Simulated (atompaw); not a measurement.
# Logarithmic derivatives: chromium (Cr), PAW (atompaw)

Cr (Z = 24), PAW, made with atompaw 4.2.0.5 (PBE, scalar-relativistic). Core [Ne], reference 3s2 3p6 3d5 4s1 4p0. Waves: 3s (bound): rc 1.30 bohr; 4s (bound): rc 1.25 bohr; 3p (bound): rc 1.50 bohr; 4p (bound, empty): rc 2.15 bohr; 3d (bound): rc 1.55 bohr; 3d channel at 0.55 Ry: rc 2.15 bohr. Local part: troulliermartins scheme with l = 3 at 0 Ry, radius 1.50 bohr. Core correction: smooth core density matched at 1.65 bohr. Augmentation charge: sinc compensation charge, radius 1.60 bohr; PAW radius 2.15 bohr; waves and projectors: custom rrkj vanderbiltortho.

The phase is arctan(r·u′/u) with u = r·R(r), unwrapped; energies in Ry, scanned from -7 to 5 Ry. A pole is an energy at which the radial function vanishes at the test radius. The pseudo phase is shifted by a multiple of π to meet the all-electron one at the reference energy, and phase errors are pseudo minus all-electron; the curves can meet again beyond the range given. Levels narrower than the energy grid can be missing from the lists of poles.

| channel | radius (bohr) | reference energy (Ry) | poles, all-electron | poles, pseudo | unbroken range about the reference energy with phases within 0.05 rad | phase error 1 Ry above the reference energy (rad) |
| --- | --- | --- | --- | --- | --- | --- |
| s | 2.16 | -0.29 | -5.37, 4.31 | -5.37, 4.27 | the whole range | -0.001 |
| p | 2.16 | -0.07 | -3.21 | -3.21, 2.23 | below 0.7 | -0.108 |
| d | 2.16 | -0.21 | 0.25 | 0.25 | below 2.3 | +0.000 |

Phases in the d channel:

```tsv
E (Ry)	all-electron	pseudo
-7.00	1.399	1.402
-6.52	1.392	1.396
-6.04	1.386	1.389
-5.56	1.378	1.382
-5.08	1.369	1.373
-4.60	1.359	1.363
-4.12	1.347	1.351
-3.64	1.333	1.337
-3.16	1.315	1.319
-2.68	1.293	1.296
-2.20	1.262	1.265
-1.72	1.215	1.218
-1.24	1.130	1.132
-0.76	0.899	0.901
-0.28	-0.569	-0.569
0.20	-1.540	-1.540
0.68	-1.735	-1.735
1.16	-1.850	-1.849
1.64	-1.970	-1.964
2.12	-2.146	-2.120
2.60	-2.481	-2.384
3.08	-3.160	-2.870
3.56	-3.879	-3.528
4.04	-4.242	-3.990
4.52	-4.418	-4.233
5.00	-4.520	-4.369
```

The atompaw run behind this needed 5.4 s (wall time) on one thread (processor not recorded).
